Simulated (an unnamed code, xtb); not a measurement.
## Two isomers of C6H5NS2

Structure a: `Sc1cc2[nH]ccc2s1`, a singlet. Structure b: `Nc1csc2ccsc12`, a singlet. Both are isolated molecules in the gas phase, relaxed with PBE-D3(BJ)/def2-SVP; the shapes shown needn't be the lowest conformers.

a (Å):

```xyz
14

C    -0.6709    0.5524   -1.0846
C     0.1329    0.1312   -0.0319
C     0.2949   -1.2817   -0.0551
C     0.6637   -3.4937    0.1354
C    -0.1491   -3.3414   -0.9874
C    -0.3795   -1.9398   -1.1111
N     0.9266   -2.2544    0.6916
S    -1.0450    2.2197   -1.5159
S    -1.2096   -0.7864   -2.1146
H    -2.3510    2.2343   -1.1052
H     0.5582    0.8292    0.7003
H     1.4926   -2.0936    1.5219
H     1.0790   -4.4055    0.5786
H    -0.5151   -4.1495   -1.6285
```

b (Å):

| atom | x (Å) | y (Å) | z (Å) |
| --- | --- | --- | --- |
| C | 0.0978 | 0.0619 | -0.4116 |
| C | 0.6682 | 0.1247 | 0.8552 |
| C | 0.1710 | -2.2376 | 0.2381 |
| C | -0.1204 | -3.5894 | -0.1182 |
| C | -0.6898 | -3.6619 | -1.3743 |
| C | -0.1811 | -1.3054 | -0.7519 |
| N | -0.1218 | 1.1301 | -1.2803 |
| S | 0.8787 | -1.4410 | 1.6145 |
| S | -0.8689 | -2.1010 | -2.1421 |
| H | -0.9544 | 1.0251 | -1.8660 |
| H | -0.1109 | 2.0473 | -0.8299 |
| H | 0.9906 | 1.0262 | 1.3900 |
| H | 0.0758 | -4.4674 | 0.5107 |
| H | -1.0184 | -4.5592 | -1.9128 |

**Question.** Which of the two would you expect CCSD(T)/def2-SVP + ΔMP2/def2-TZVPP electronic energies to favour?

**Answer.** Structure b; the calculation gives E(b) − E(a) = −27.8 kJ/mol.

Level by level:

```
                             level             geometry  E(b) − E(a) (kJ/mol)  departure from the last row (kJ/mol)  job, with rough time for the two
                          GFN2-xTB             GFN2-xTB                   +18.0                                 +45.7                      optimisation
                         HF/STO-3G             GFN2-xTB                   −18.1                                  +9.7              single point, 0.62 s
                r2SCAN-D4/def2-SVP             GFN2-xTB                   −18.9                                  +8.9               single point, 5.4 s
               PBE-D3(BJ)/def2-SVP  PBE-D3(BJ)/def2-SVP                    −7.3                                 +20.5                optimisation, 46 s
                       HF/def2-SVP  PBE-D3(BJ)/def2-SVP                    −3.3                                 +24.5           part of the CCSD(T) run
                      MP2/def2-SVP  PBE-D3(BJ)/def2-SVP                    −7.1                                 +20.7           part of the CCSD(T) run
                  CCSD(T)/def2-SVP  PBE-D3(BJ)/def2-SVP                    −6.7                                 +21.1                      single point
CCSD(T)/def2-SVP + ΔMP2/def2-TZVPP  PBE-D3(BJ)/def2-SVP                   −27.8                                                   single point, 2.4 min
```

As drawn, b has 1 C–N, 2 C∷S, 1 N–H in place of 1 C–S, 2 C∷N, 1 S–H (∷ is an aromatic bond).

GFN2-xTB puts the two in the other order. The largest departure from CCSD(T)/def2-SVP + ΔMP2/def2-TZVPP is that of GFN2-xTB, 45.7 kJ/mol. The last row adds to CCSD(T) the change of the MP2 difference between the two basis sets, here −21.1 kJ/mol, a large step that makes the value less sure.

With thermal terms from frequencies at re-optimised GFN2-xTB minima (ideal gas, soft modes damped towards free rotors, one conformer each, 298.15 K, 1 atm): on the last row, ΔE + ΔZPE = −22.1, ΔH = −22.7, ΔG = −20.5 kJ/mol.

The correlated steps freeze 17 core orbitals. Codes used: unnamed code, xtb 6.7.1; the last row on 4 threads of Arm Neoverse V1 on a shared host.

Wall times with 14 atoms in the input: unnamed code (10 runs), 0.3 to 56 s each. They ran on 4 threads of Arm Neoverse V1. Each time covers all that its run computed. The machines were shared, so the times are rough. The unnamed code was a development build.
